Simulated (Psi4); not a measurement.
H4F2Ga2, singlet, geometry from GFN2-xTB (such geometries of metal compounds can be far from the true shape). Base run: Psi4 with PBE/3-21G.

Geometry (Å):
```xyz
8

Ga     1.5645     0.0132     0.0007
Ga    -1.5645    -0.0132    -0.0007
F     -0.0105     1.2412     0.0090
H      2.1585     0.0080     1.4109
H      2.1595     0.0285    -1.4090
F      0.0105    -1.2412    -0.0090
H     -2.1595    -0.0285     1.4090
H     -2.1585    -0.0080    -1.4109
```
All else is at Psi4's defaults (density fitting, Cartesian functions).
Base energy -4031.15886 Eh.

Variants of this job, named by their change:

```tsv
change	ΔE vs base (mEh)	SCF cycles	grid points	basis functions
base	0.000	8	173380	72
df_basis_scf = cc-pvqz-jkfit	-0.519	8	173380	72
scf_initial_accelerator = ediis	0.000	8	173380	72
guess = sapgau	0.000	8	173380	72
cholesky_tolerance = 1e-6 (with scf_type cd)	0.623	8	173380	72
diis_max_vecs = 3	0.000	9	173380	72
scf_type = mem_df	0.000	8	173380	72
puream = true	54.090	8	173380	70
guess = gwh	0.000	10	173380	72
dft_radial_points = 50	-0.691	8	116900	72
scf_type = cd	0.276	8	173380	72
basis_guess = sto-3g	0.000	7	173380	72
level_shift = 1.0	0.000	8	173380	72
```
